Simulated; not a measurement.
Born–Oppenheimer molecular dynamics of C2H7NOSSn (13 atoms, charge 0, multiplicity 1). It goes on from the last frame of an earlier run, with new velocities.

All numbers below come from RKS PBE/def2-SVP.

```
ensemble                      : NVE (Milne-controlled integrator)
time step                     : 1 fs
steps asked                   : 100
starting velocities drawn for : 1000 K
seed                          : 813573
```

First frame:

```xyz
13
Properties=species:S:1:pos:R:3
C -1.913 1.266 -0.452
N -0.683 1.424 0.410
C -0.003 0.381 0.543
S 1.510 0.282 1.555
O -0.210 -0.772 -0.084
Sn 1.542 -1.980 -0.563
H -2.356 2.218 -0.752
H -1.455 0.633 -1.230
H -2.725 0.756 0.102
H 1.808 1.580 1.672
H 0.727 -2.627 -1.819
H 2.725 -1.223 -1.545
H 1.956 -2.816 0.919
```

Problem. What does the run give?

Solution. All steps were run.

| Property | Result |
| --- | --- |
| steps done | 100 |
| time covered | 100 fs |
| mean temperature over the second half | 754 K |
| spread of the potential energy over the second half | 16.1 meV per atom |
| mean potential energy of the second half above the start | 26.9 meV per atom |

The conserved energy stayed within 0.65 meV per atom of its start (net change -0.1 meV per atom), so the integration is sound. A run of 0.1 ps of so small a system gives no equilibrium averages.

Problem. What happens to the structure?

Solution. The same pairs are bonded in the first frame and the last. Pairs count as bonded within 1.25 times the sum of covalent radii (0.12 Å more for H–H). The details hang on the random start.

Problem. How do temperature and energy run in time?

Solution. 
| time (fs) | T (K) | potential energy less start (eV) | conserved less start (meV/atom) |
| --- | --- | --- | --- |
| 0 | 1000 | 0.000 | 0.00 |
| 5 | 813 | 0.266 | 0.03 |
| 10 | 627 | 0.529 | -0.11 |
| 15 | 810 | 0.272 | 0.08 |
| 20 | 927 | 0.105 | 0.10 |
| 25 | 554 | 0.635 | 0.01 |
| 30 | 797 | 0.284 | -0.35 |
| 35 | 932 | 0.094 | -0.21 |
| 40 | 924 | 0.109 | 0.07 |
| 45 | 854 | 0.213 | 0.35 |
| 50 | 649 | 0.499 | -0.06 |
| 55 | 655 | 0.492 | 0.12 |
| 60 | 545 | 0.646 | -0.06 |
| 65 | 802 | 0.278 | -0.29 |
| 70 | 1048 | -0.073 | -0.30 |
| 75 | 702 | 0.426 | 0.22 |
| 80 | 817 | 0.264 | 0.36 |
| 85 | 842 | 0.226 | 0.08 |
| 90 | 901 | 0.140 | -0.06 |
| 95 | 690 | 0.441 | 0.07 |
| 100 | 509 | 0.697 | -0.10 |

The run took 5.9 min on 2 threads of Arm Neoverse N1, with other jobs on the host, peak memory 0.18 GiB.
